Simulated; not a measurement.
Species: YBr, charge 0, multiplicity 1. SMILES: [Y][Br]

Atoms: Y1, Br2. Bonds: Y1-Br2.

Optimised bond lengths (Å) and angles (degrees) at several levels: HF/def2-TZVP with the program; PBE/def2-TZVP with the program; PBE0/def2-TZVP with the program; wB97X-V/def2-TZVP with the program; MP2/def2-TZVP with the program. All runs are spin-restricted; unrestricted orbitals would lower the HF reference of the MP2 run. MP2 correlates only the valence electrons: 18 core orbitals, including Y 4s and 4p, are frozen.

```csv
coordinate,HF/def2-TZVP,PBE/def2-TZVP,PBE0/def2-TZVP,wB97X-V/def2-TZVP,MP2/def2-TZVP
Y1-Br2,2.621,2.542,2.540,2.557,2.594
```
